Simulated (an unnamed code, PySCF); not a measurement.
C₄H₁₀O, SMILES CCOCC (connectivity only; charge and spin as stated), charge +1, multiplicity 2. Atoms are numbered in the order given.

```xyz
15

C      2.3112     0.2449     0.0225
C      1.0399    -0.6514    -0.0999
O      0.0000     0.0000     0.5931
C     -1.0399     0.6514    -0.0999
C     -2.3112    -0.2449     0.0225
H      2.1543     1.1908    -0.5127
H      2.5549     0.4294     1.0762
H      3.1186    -0.3325    -0.4530
H      0.7606    -0.8215    -1.1499
H      1.2228    -1.5864     0.4553
H     -0.7606     0.8215    -1.1499
H     -1.2228     1.5864     0.4553
H     -3.1186     0.3325    -0.4530
H     -2.5549    -0.4294     1.0762
H     -2.1543    -1.1908    -0.5127
```
Charge +1, spin multiplicity 2.

Geometry optimised at TPSSh-D3(BJ)/def2-SVP. The spin state was assumed, not searched. Other conformers were not sampled.

Two levels are set side by side: PBE-D3(BJ)/def2-SVP (unnamed code) and TPSSh-D3(BJ)/def2-SVP (PySCF). Each level has its own optimised geometry; the coordinates shown are those of the second. Frequencies come from the Hessian of PySCF at each geometry. Differences are taken from unrounded values.

```csv
quantity,TPSSh-D3(BJ)
mean bond length (Å),1.210
bond C1–C2 (Å),1.560
bond C2–O3 (Å),1.409
bond O3–C4 (Å),1.409
bond C4–C5 (Å),1.560
bond C1–H6 (Å),1.098
bond C1–H7 (Å),1.097
bond C1–H8 (Å),1.101
bond C2–H9 (Å),1.100
bond C2–H10 (Å),1.103
bond C4–H11 (Å),1.100
bond C4–H12 (Å),1.103
bond C5–H13 (Å),1.101
bond C5–H14 (Å),1.097
bond C5–H15 (Å),1.098
highest harmonic wavenumber (cm⁻¹),3193
mean harmonic wavenumber (cm⁻¹),1509
zero-point energy (kcal/mol),84.16
```

Task: What does PBE-D3(BJ) give, and how far is it from TPSSh-D3(BJ)? (Estimate from the structure and the level; the computed values follow.)

Result: 
| quantity | PBE-D3(BJ) | PBE-D3(BJ) minus TPSSh-D3(BJ) |
|---|---|---|
| mean bond length (Å) | 1.214 | 0.004 |
| bond C1–C2 (Å) | 1.513 | -0.047 |
| bond C2–O3 (Å) | 1.408 | -0.001 |
| bond O3–C4 (Å) | 1.408 | -0.001 |
| bond C4–C5 (Å) | 1.513 | -0.047 |
| bond C1–H6 (Å) | 1.110 | 0.012 |
| bond C1–H7 (Å) | 1.108 | 0.011 |
| bond C1–H8 (Å) | 1.107 | 0.006 |
| bond C2–H9 (Å) | 1.116 | 0.016 |
| bond C2–H10 (Å) | 1.134 | 0.031 |
| bond C4–H11 (Å) | 1.116 | 0.016 |
| bond C4–H12 (Å) | 1.134 | 0.031 |
| bond C5–H13 (Å) | 1.107 | 0.006 |
| bond C5–H14 (Å) | 1.108 | 0.011 |
| bond C5–H15 (Å) | 1.110 | 0.012 |
| highest harmonic wavenumber (cm⁻¹) | 3101 | -92 |
| mean harmonic wavenumber (cm⁻¹) | 1439 | -71 |
| zero-point energy (kcal/mol) | 80.22 | -3.94 |

Exact exchange shortens and stiffens bonds; PBE has none. Differences between two approximate levels are no errors against the true value.
